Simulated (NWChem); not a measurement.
System: AlAsH₆O₂; SMILES of its parts [AsH3].[OH][AlH][OH]

```xyz
10

Al    -0.0295    -1.3131    -0.4332
H      0.1217    -1.2169    -2.0099
O      1.2313    -1.9150     0.5694
H      2.0746    -2.2226     0.2347
O     -1.6237    -1.3889     0.2161
H     -1.7976    -1.7580     1.0839
As    -0.0397     1.3266     0.2065
H      0.9986     2.4175     0.0344
H     -0.3321     1.5956     1.6646
H     -1.2069     2.1068    -0.3511
```
Atoms are numbered in this order, from 1.

Structure relaxed at the PBE0/def2-SVP level.

**Question.** Give the principal values of the shielding tensors (ppm) of Al1, O3, O5, As7 from PBE/pcSseg-1, GIAO (NWChem), with their diamagnetic and paramagnetic parts as GIAO splits them.

**Answer.** 
```
atom     σ11     σ22     σ33  isotropic  diamagnetic  paramagnetic
----  ------  ------  ------  ---------  -----------  ------------
Al1    386.4   469.1   478.8      444.8        795.9        -351.2
O3     250.4   291.1   327.4      289.6        389.6         -99.9
O5     255.4   295.4   309.2      286.7        388.7        -102.0
As7   1729.1  1806.2  1808.0     1781.1       2878.2       -1097.1
```
